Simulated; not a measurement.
Consider the cleavage of the Si–Zn bond: `C[SiH2][Zn][NH2]` + `C[NH][AlH2]` → `C[SiH2][N](C)[AlH2]` + `[NH2][ZnH]`.

Program: an electronic-structure code. Geometries: PBE0-D4/def2-TZVP. ΔE: electronic, gas phase. CCSD(T)/CBS is the MP2 limit (def2-TZVPP, def2-QZVPP) plus CCSD(T) − MP2 in def2-TZVPP, frozen cores. Functionals use def2-TZVPP. B3LYP here is the variant with VWN-RPA as its local correlation; programs differ in this. Scalar relativity is left out up to krypton. One conformer a species, not always the lowest.

```json
{"level": "PBE-D4", "ΔE (kJ/mol)": "-17.6", "difference from CCSD(T)/CBS": "14.7"}
{"level": "r2SCAN-D4", "ΔE (kJ/mol)": "-28.8", "difference from CCSD(T)/CBS": "3.5"}
{"level": "PBE0-D4", "ΔE (kJ/mol)": "-23.2", "difference from CCSD(T)/CBS": "9.1"}
{"level": "B3LYP-D4", "ΔE (kJ/mol)": "-31.3", "difference from CCSD(T)/CBS": "1.0"}
{"level": "ωB97X-V", "ΔE (kJ/mol)": "-33.0", "difference from CCSD(T)/CBS": "-0.7"}
{"level": "ωB97M-V", "ΔE (kJ/mol)": "-34.8", "difference from CCSD(T)/CBS": "-2.5"}
{"level": "B2PLYP", "ΔE (kJ/mol)": "-29.2", "difference from CCSD(T)/CBS": "3.1"}
{"level": "PBE0", "ΔE (kJ/mol)": "-16.5", "difference from CCSD(T)/CBS": "15.8"}
{"level": "B3LYP", "ΔE (kJ/mol)": "-19.2", "difference from CCSD(T)/CBS": "13.1"}
{"level": "HF/def2-TZVPP", "ΔE (kJ/mol)": "-35.6", "difference from CCSD(T)/CBS": "-3.3"}
{"level": "MP2/def2-TZVPP", "ΔE (kJ/mol)": "-42.2", "difference from CCSD(T)/CBS": "-9.9"}
{"level": "SCS-MP2/def2-TZVPP", "ΔE (kJ/mol)": "-41.6", "difference from CCSD(T)/CBS": "-9.3"}
{"level": "CCSD/def2-TZVPP", "ΔE (kJ/mol)": "-36.3", "difference from CCSD(T)/CBS": "-4.0"}
{"level": "CCSD(T)/def2-TZVPP", "ΔE (kJ/mol)": "-36.9", "difference from CCSD(T)/CBS": "-4.6"}
{"level": "SCS-MP2/def2-QZVPP", "ΔE (kJ/mol)": "-39.4", "difference from CCSD(T)/CBS": "-7.1"}
{"level": "HF/CBS(def2)", "ΔE (kJ/mol)": "-36.9", "difference from CCSD(T)/CBS": "-4.6"}
{"level": "CCSD(T)/CBS", "ΔE (kJ/mol)": "-32.3", "difference from CCSD(T)/CBS": "0"}
```

Largest T1 diagnostic among the species: 0.016.

From PBE to PBE0 (25 % exact exchange), in def2-TZVPP and without D4, ΔE moves by −6.5 kJ/mol. The D4 term adds −12.0 kJ/mol with B3LYP and −6.7 kJ/mol with PBE0; it sums over pairs of atoms, weighted by their polarisabilities, and B3LYP, whose exchange is more repulsive, gets the larger term.

CCSD(T)/CBS has its own doubt, a few kJ/mol, so smaller differences from it don't rank the levels.

Wall times of runs on species here (5 to 15 atoms): PBE-D4/def2-TZVPP single point (4 runs), 1.3 to 5.5 s each; r2SCAN-D4/def2-TZVPP single point (4 runs), 2.3 to 9.5 s each; B97M-V/def2-TZVPP single point (3 runs), 3.5 to 15 s each; wB97M-V/def2-TZVPP single point (4 runs), 4.8 to 22 s each; PBE0-D4/def2-TZVP relaxation (4 runs), 9 s to 2.9 min each; CCSD(T)/def2-TZVPP single point (2 runs), 20 s to 16 min each. They ran on 2 to 4 threads of Arm Neoverse V2 or Intel Xeon at 2.5 GHz (where recorded). Some hosts were shared with other jobs. The program was a development build.
